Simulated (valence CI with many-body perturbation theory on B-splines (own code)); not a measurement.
The numbers below are computed, except where a source is named.
Sensitivity of CI+MBPT for Ra74+

Method: relativistic CI+MBPT: four valence electrons over a frozen Dirac-Fock core [Ne], radial functions for each j: 6 s, 6 p, 5 d, 3 f, 1 g, with the one-electron correlation potential Σ1, the two-electron term Σ2, the three-electron term Σ3, Breit, model QED; selected CI, second order for the rest, scaled by the run's own slope (own B-spline code, finite nucleus).

No measured spectrum was set against this ion. As an estimate, large intervals hold to a few tenths of a per cent, small ones and those within an open d or f shell to about a per cent.

The reference run has the lowest level (3s^2 3p1/2^2) J=0 and an ionisation energy of 10187.5 eV. Its largest variational space holds 9999 state functions.

Levels are named by their leading jj configuration (3d3/2^4 stands for four electrons in 3d with j = 3/2), which in mixed levels can hold well under half, so a name can repeat and another be missing.

Reference levels: (3s^2 3p1/2 3p3/2) J=1 6625340, (3s^2 3p1/2 3p3/2) J=2 6714700, (3s 3p1/2^2 3p3/2) J=2 8451270, (3s 3p1/2^2 3p3/2) J=1 8701430, (3s^2 3p1/2 3d3/2) J=2 8836680, (3s^2 3p1/2 3d3/2) J=1 9321010, (3s^2 3p1/2 3d5/2) J=2 10500500, (3s^2 3p1/2 3d5/2) J=3 10520800, (3s 3p1/2^2 3d3/2) J=1 10708700, (3s 3p1/2^2 3d3/2) J=2 10786100, (3s 3p1/2^2 3d5/2) J=3 12325700, (3s 3p1/2^2 3d5/2) J=2 12468600 cm⁻¹.

(1) Rank these changes by the mean size of the shift of these levels, smallest first.
A. scale of Σ2 1 → 0
B. scale of Σ1 1 → 0
C. QED terms on → off
D. cutoff of virtual states (hartree) 15488 → 20280

Answers

(1) D (27 cm⁻¹), B (1300 cm⁻¹), A (2400 cm⁻¹), C (41000 cm⁻¹).

Time and hardware: 3 timed runs behind this took 5.8 to 6.3 s of wall time each, on one thread of AMD EPYC 9R45 (Zen 5). The hosts were shared with other jobs.
